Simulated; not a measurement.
The table gives one normalised radial function P(r) = r R(r) (large component) of Cf+ in [Rn] 5f10 7s1 (r in bohr). Method: Dirac Kohn-Sham, LDA (Slater exchange, Perdew-Wang correlation), spin-unpolarised, spherical densities, finite nucleus; open shells fill j = l - 1/2 first; Fermi nuclear charge, rms radius 5.84 fm (estimated from 0.836 A^(1/3) + 0.57 fm); computed with a radial shooting solver on a logarithmic mesh with Libxc functionals.

r	P
0.0008282	0.0000
0.001328	0.0000
0.002146	0.0000
0.00344	0.0001
0.005559	0.0006
0.008913	0.0020
0.0144	0.0068
0.02328	0.0208
0.03732	0.0525
0.06031	0.0999
0.09669	0.1032
0.1563	-0.0297
0.2505	-0.1578
0.4048	0.0437
0.6542	0.2411
1.049	-0.0877
1.695	-0.5130
2.718	-0.5851
4.392	-0.3651
7.041	-0.1086
11.38	-0.0095

Which n and l does it have? It may be an empty orbital.

Answer. n = 6, l = 2: the number of nodes gives n - l - 1 = 3, the rise at small r points to l (this Dirac orbital starts outside the nucleus as r^gamma with gamma = sqrt((l + 1)^2 - (Z/c)^2) = 2.91; the j = 5/2 orbital of l + 1 starts with the same power, but with a smaller coefficient, and then steepens), and the extent must fit the shell. The curve is that of 6d5/2; the two j differ most near the nucleus, where j = l - 1/2 has the larger amplitude, and in heavy atoms j = l - 1/2 is also the more compact. 6d5/2 (empty): eigenvalue -6.523 eV, 3 radial nodes at r = 0.145, 0.380, 0.962 bohr, <r> = 3.09 bohr, 90 % of the charge inside 4.85 bohr.

Run time: the run behind this took 0.24 s of wall time on one thread (processor not recorded).
